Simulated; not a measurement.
Reactions of `CNCS[SiH3]`.

Gas-phase electronic energies from the program, PBE0-D4/def2-TZVP geometries. CCSD(T)/CBS adds triple-zeta CCSD(T) − MP2 to the extrapolated MP2 energy (def2 sets, frozen cores). This one scheme is used for every species, atoms too. DFT in def2-TZVPP. B3LYP here is the variant with VWN-RPA as its local correlation; programs differ in this. Open shells (•) are unrestricted, without spin–orbit coupling. Spin–orbit coupling would lower the free atoms: a little for C, S, Si. Bonds to As, Ge are less sure, by a few kJ/mol each and by 10 to 20 or more in all where they break to atoms, as the def2 sets lack core-valence functions. Scalar relativity is left out up to krypton. One conformer a species, not always the lowest.

```csv
reaction,CCSD(T)/CBS(def2) (kJ/mol)
`CNCS[SiH3]` + `C=C[SiH2]O` → `C=C[SiH2]O[SiH3]` + `CNCS`,?
`CNCS[SiH3]` + `OC[SiH2]Cl` → `[SiH3]OC[SiH2]Cl` + `CNCS`,-20
`CNCS[SiH3]` + `N=C=O` → `O=C=N[SiH3]` + `CNCS`,-19
`CNCS[SiH3]` + `[SiH3][NH][GeH3]` → `[SiH3][N]([SiH3])[GeH3]` + `CNCS`,6
`CNCS[SiH3]` → 2 C• + 9 H• + N• + S• + Si•,4831
`CNCS[SiH3]` + `C=S` → `[SiH3]SCC=S` + CH₃NH₂,-41
`CNCS[SiH3]` + `C=N` → `C=NCNC` + `[SiH3]S`,?
`CNCS[SiH3]` → `CC(S)N[SiH3]`,-29
`CNCS[SiH3]` + H–F → `FCS[SiH3]` + CH₃NH₂,39
`CNCS[SiH3]` + arsine → `CNC[AsH2]` + `[SiH3]S`,?
```

(1) Fill in the missing values. (Estimate.)

Largest T1 diagnostic: 0.018, for `N=C=O`.

Results:

(1) The program gave: `CNCS[SiH3]` + `C=C[SiH2]O` → `C=C[SiH2]O[SiH3]` + `CNCS`: -39.2 kJ/mol; `CNCS[SiH3]` + `C=N` → `C=NCNC` + `[SiH3]S`: -4.0 kJ/mol; `CNCS[SiH3]` + arsine → `CNC[AsH2]` + `[SiH3]S`: -6.4 kJ/mol.

Wall-clock times of runs on species here (2 to 14 atoms): PBE0-D4/def2-TZVPP single point (21 runs), 0.15 to 5.5 s each; PBE0-D4/def2-TZVP relaxation (21 runs), 0.76 s to 2.7 min each; PBE0-D4/def2-TZVP vibrational analysis (16 runs), 1.2 s to 4 min each; CCSD(T)/def2-TZVPP single point (21 runs), 0.25 s to 9 min each. They ran on 2 to 4 threads of various AMD EPYC, Arm Neoverse and Intel Xeon processors (where recorded). Some hosts were shared, so the times are rough. The program was a development build.
